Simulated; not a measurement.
Values are calculated unless marked as measured or tabulated.
Dispersion coefficients C6 (hartree bohr^6) between ground-configuration atoms and ions, from the Casimir-Polder integral (3/pi) of alpha_A(iw) alpha_B(iw). Code: a radial shooting solver on a logarithmic mesh with Libxc functionals. Model: scalar-relativistic Kohn-Sham, LDA (Slater exchange, Perdew-Wang correlation), spin-unpolarised, spherical densities, finite nucleus; Fermi nuclear charge, rms radius of each element as measured or else 0.836 A^(1/3) + 0.57 fm. Response by self-consistent Sternheimer equations with the Hartree and adiabatic LDA kernel, the relativistic mass of each level held fixed and spin-orbit coupling left out. For heavy and open-shell atoms this level of theory can miss by tens of per cent.

C6     Pd3+     V+     Pa   Ta2+     Cl   Bk3+
Pd3+  20.83
V+    35.05  80.42
Pa    161.6  443.9   2655
Ta2+  40.36  81.04  415.7  86.67
Cl    41.66  87.45  453.7  92.47  101.1
Bk3+  34.81  59.71  279.1  68.17  70.51  58.25

Static polarisabilities (bohr^3): Pd3+ ([Kr] 4d7) 4.536, V+ ([Ar] 3d4) 20.95, Pa ([Rn] 5f2 6d1 7s2) 156.9, Ta2+ ([Xe] 4f14 5d3) 15.19, Cl ([Ne] 3s2 3p5) 15.87, Bk3+ ([Rn] 5f8) 8.165. The combination rule 2 Ca Cb / ((alpha_b/alpha_a) Ca + (alpha_a/alpha_b) Cb) gives 51.81 for Bk3+-V+, against 59.71 from the integral.

Time and hardware: 6 timed runs behind this took 0.24 to 3.8 s of wall time each (median 0.87 s), on one thread (processor not recorded).
